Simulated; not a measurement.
**Competing steps**

Reactants: C₂H₈Si (C[SiH2]C) + H₂O (brackets give SMILES or just the links). Saddle points were found for several chosen steps; others may exist. Gas-phase electronic energies, without zero-point energy, by CCSD(T) at an estimated basis limit (MP2 extrapolated from triple and quadruple zeta, plus CCSD(T) − MP2 in triple zeta); the program, def2-TZVPP and QZVPP, frozen cores, on PBE0-D4/def2-TZVP structures. Extrapolation: Hartree–Fock as exp(−7.88 √X), correlation as X^−2.97. No counterpoise correction.

Rank the steps by the energy of their saddle points, lowest first, and give each saddle's height above the lowest. (To be estimated.)
A. four-centre ligand exchange, to C₂H₈OSi (C[SiH](C)O) + H₂ (breaks or loosens H–O, H–Si; forms H–H, O–Si)
B. four-centre ligand exchange, to CH₆OSi ([CH3][SiH2][OH]) + CH₄ (breaks or loosens C–Si, H–O; forms C–H, O–Si)

Computed: A (0.00 kcal/mol), B (9.64 kcal/mol). Heights count from the lowest.

The lowest of these saddles lies at 38.96 kcal/mol relative to the separated reactants.

Does the lowest of these saddles lead to the lowest end structure (the products still in contact)? (A judgement: the text doesn't fix the answer.)

The calculation gives: No: the step over a higher saddle ends lower. Relative to the separated reactants, the ends lie at -19.20 (C₂H₈OSi (C[SiH](C)O) + H₂); -23.97 (CH₆OSi ([CH3][SiH2][OH]) + CH₄) kcal/mol.

The T1 diagnostic stays at or below 0.011.

For scale, one of the runs: CCSD(T)/def2-TZVPP, 275 basis functions, launched by `dft run in.yaml --threads 8 --pin off --events-out ev --progress --plain --max-ram 19148MiB`. Hardware: 8 CPU threads of an Intel Xeon, shared host. Wall time 110 s; peak host memory 7.5 GiB.
